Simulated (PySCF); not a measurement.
H$_{2}$BClF$_{2}$S (SMILES FB(F)Cl.S), singlet, at the geometry of the source list; DF-PBE0/def2-TZVPP (PySCF).

PySCF was given this input:
```python
from pyscf import gto, scf, dft

mol = gto.Mole()
mol.atom = '''
    B     0.842900    0.562700   -0.165600
    F     1.728300   -0.239600   -0.735300
    F     0.853400    0.550200    1.165200
    Cl    0.270200    1.975200   -1.003000
    S    -1.100600   -0.958200   -0.354100
    H    -0.729000   -1.709900    0.682700
    H    -1.865200   -0.180400    0.410100
'''
mol.basis = 'def2-tzvpp'
mol.charge = 0
mol.spin = 0
mol.verbose = 4
mol.max_memory = 1800
mol.build()

mf = dft.RKS(mol)
mf.xc = 'pbe0'
mf = mf.density_fit(auxbasis='def2-universal-jkfit')
mf.kernel()
```

What the program printed (banner, timings and long lists left out):

```
PySCF version 2.14.0

[INPUT] verbose = 4
[INPUT] num. atoms = 7
[INPUT] num. electrons = 58
[INPUT] charge = 0
[INPUT] spin (= nelec alpha-beta = 2S) = 0
[INPUT] symmetry False subgroup None
[INPUT] Mole.unit = angstrom
[INPUT] Symbol           X                Y                Z      unit          X                Y                Z       unit  Magmom
[INPUT]  1 B      0.842900000000   0.562700000000  -0.165600000000 AA    1.592850150396   1.063348890293  -0.312938646228 Bohr   0.0
[INPUT]  2 F      1.728300000000  -0.239600000000  -0.735300000000 AA    3.266013661086  -0.452778379446  -1.389515619393 Bohr   0.0
[INPUT]  3 F      0.853400000000   0.550200000000   1.165200000000 AA    1.612692274704   1.039727313736   2.201908880343 Bohr   0.0
[INPUT]  4 Cl     0.270200000000   1.975200000000  -1.003000000000 AA    0.510603998857   3.732587041241  -1.895395302939 Bohr   0.0
[INPUT]  5 S     -1.100600000000  -0.958200000000  -0.354100000000 AA   -2.079832572696  -1.810735572558  -0.669152020708 Bohr   0.0
[INPUT]  6 H     -0.729000000000  -1.709900000000   0.682700000000 AA   -1.377610344808  -3.231242700394   1.290116025241 Bohr   0.0
[INPUT]  7 H     -1.865200000000  -0.180400000000   0.410100000000 AA   -3.524717167539  -0.340906592872   0.774976683684 Bohr   0.0

nuclear repulsion = 280.357522059329
number of shells = 73
number of NR pGTOs = 296
number of NR cGTOs = 205
basis = def2-tzvpp
ecp = {}

******** <class 'pyscf.df.df_jk.DFRKS'> ********
method = DFRKS
initial guess = minao
damping factor = 0
level_shift factor = 0
DIIS = <class 'pyscf.scf.diis.CDIIS'>
diis_start_cycle = 1
diis_space = 8
diis_damp = 0
SCF conv_tol = 1e-09
SCF conv_tol_grad = None
SCF max_cycles = 50
direct_scf = False
XC library pyscf.dft.libxc version 7.1.2
    S. Lehtola, C. Steigemann, M. J. T. Oliveira, and M. A. L. Marques,  SoftwareX 7, 1–5 (2018)
XC functionals = pbe0
    C. Adamo and V. Barone,  J. Chem. Phys. 110, 6158 (1999)
    M. Ernzerhof and G. E. Scuseria,  J. Chem. Phys. 110, 5029 (1999)
radial grids:
    Treutler-Ahlrichs [JCP 102, 346 (1995); DOI:10.1063/1.469408] (M4) radial grids

becke partition: Becke, JCP 88, 2547 (1988); DOI:10.1063/1.454033
pruning grids: <function nwchem_prune>
grids dens level: 3
symmetrized grids: False
atomic radii adjust function: <function treutler_atomic_radii_adjust>
small_rho_cutoff = 0
Set gradient conv threshold to 3.16228e-05
Initial guess from minao.
tot grids = 99952
******** <class 'pyscf.df.df.DF'> ********
auxbasis = def2-universal-jkfit
init E= -1084.3063171542
  HOMO = -0.313034530842835  LUMO = -0.0217769567740926  gap/eV = 7.92552
cycle= 1 E= -1083.82898922654  delta_E= 0.477  |g|= 0.663  |ddm|= 2.07
  HOMO = -0.303278111573674  LUMO = -0.0175047482280639  gap/eV = 7.77629
cycle= 2 E= -1083.76591602186  delta_E= 0.0631  |g|= 0.972  |ddm|= 0.726
  HOMO = -0.310353341689766  LUMO = -0.00831700986463021  gap/eV = 8.21883
cycle= 3 E= -1083.9007274788  delta_E= -0.135  |g|= 0.0495  |ddm|= 0.394
  HOMO = -0.316961509242381  LUMO = -0.00858405627005372  gap/eV = 8.39138
cycle= 4 E= -1083.90124458825  delta_E= -0.000517  |g|= 0.0247  |ddm|= 0.0628
  HOMO = -0.314968960314656  LUMO = -0.00697937440451108  gap/eV = 8.38082
cycle= 5 E= -1083.90136102206  delta_E= -0.000116  |g|= 0.00308  |ddm|= 0.0186
  HOMO = -0.314819477212667  LUMO = -0.00693176913839966  gap/eV = 8.37805
cycle= 6 E= -1083.90136229911  delta_E= -1.28e-06  |g|= 0.00178  |ddm|= 0.00299
  HOMO = -0.314844794014142  LUMO = -0.00694166007321927  gap/eV = 8.37847
cycle= 7 E= -1083.90136298576  delta_E= -6.87e-07  |g|= 0.000259  |ddm|= 0.00126
  HOMO = -0.31483805992642  LUMO = -0.00693791737627708  gap/eV = 8.37839
cycle= 8 E= -1083.90136299768  delta_E= -1.19e-08  |g|= 0.0001  |ddm|= 0.000216
  HOMO = -0.314845519856594  LUMO = -0.00694472889384128  gap/eV = 8.37841
cycle= 9 E= -1083.90136299972  delta_E= -2.04e-09  |g|= 2.36e-05  |ddm|= 7.19e-05
  HOMO = -0.314845360964979  LUMO = -0.00694425896466087  gap/eV = 8.37842
cycle= 10 E= -1083.9013629998  delta_E= -8.48e-11  |g|= 5.86e-06  |ddm|= 1.29e-05
  HOMO = -0.314844892693157  LUMO = -0.00694360074230469  gap/eV = 8.37842
Extra cycle  E= -1083.9013629998  delta_E= 6.82e-12  |g|= 8.2e-06  |ddm|= 6.71e-06
converged SCF energy = -1083.9013629998
```
